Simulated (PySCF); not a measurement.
Two-component Hartree-Fock for Ra⁵⁰⁺ (radium, charge +50)

Start: [Kr] 4d2; 4d3/2 filled at m_j = +1/2, +3/2. Calculated with PySCF 2.14 in an even-tempered Gaussian basis (16 s from 7.4 bohr⁻², ratio 2.8; 14 p from 9.6 bohr⁻², ratio 2.8; 9 d from 9.6 bohr⁻², ratio 2.8; 3 f from 35 bohr⁻², ratio 3): generalised Hartree-Fock with the X2C-1e Hamiltonian and a Gaussian nucleus; one run each with spin-orbit coupling (SO) switched off, then screened by Boettger's factors.

```
spinor shell  electrons  ε, spin-free (eV)  ε, screened SO (eV)  weight of nominal j (screened SO)  rms radius, screened SO (bohr)
       1s1/2          2          -107151.5            -107088.8                              1.000                          0.0163
       2s1/2          2           -21982.5             -21960.9                              1.000                          0.0661
       2p1/2          2           -18970.9             -21223.7                              1.000                          0.0555
       2p3/2          4           -18970.9             -18137.8                              1.000                          0.0645
       3s1/2          2            -7392.3              -7383.9                              1.000                           0.167
       3p1/2          2            -6525.6              -7057.0                              1.000                           0.158
       3p3/2          4            -6525.6              -6321.3                              1.000                           0.176
       3d3/2          4            -5725.0              -5814.9                              1.000                           0.152
       3d5/2          6            -5725.0              -5657.5                              1.000                           0.157
       4s1/2          2            -3394.6              -3391.4                              1.000                           0.349
       4p1/2          2            -3076.3              -3254.4                              1.000                           0.343
       4p3/2          4            -3076.3              -3006.4                              1.000                           0.370
       4d3/2          2            -2782.5              -2808.8                              0.999                           0.352
```

```json
{"quantity": "E (hartree)", "spin-free": "-23137.17398", "screened SO": "-23201.36967"}
{"quantity": "M_J", "spin-free": "2", "screened SO": "2"}
{"quantity": "⟨J²⟩", "spin-free": "8.001", "screened SO": "6.006"}
{"quantity": "⟨L²⟩", "spin-free": "12.001", "screened SO": "10.192"}
{"quantity": "⟨S²⟩", "spin-free": "2.000", "screened SO": "1.648"}
```

Each row is a mean over spinors that exchange with the open shell spreads, by up to 21.446 eV (4p1/2).

Breit and QED terms are absent; they matter most for the inner s and p1/2 levels.

Densities and radii are taken from the X2C orbitals without a picture-change correction, which distorts them close to the nucleus.

Without spin-orbit coupling the j labels of p, d and f shells carry no meaning; the spin-free column gives the mean over the occupied spinors of each nl shell, and its ⟨J²⟩ belongs to a mixture of degenerate components.

Timing: of two timed runs behind this, the shorter took 7.3 s of wall time and the longer 20 s, on one thread of Arm Neoverse V1. The hosts were shared with other jobs. Work shared with other runs, such as the integrals, isn't counted.
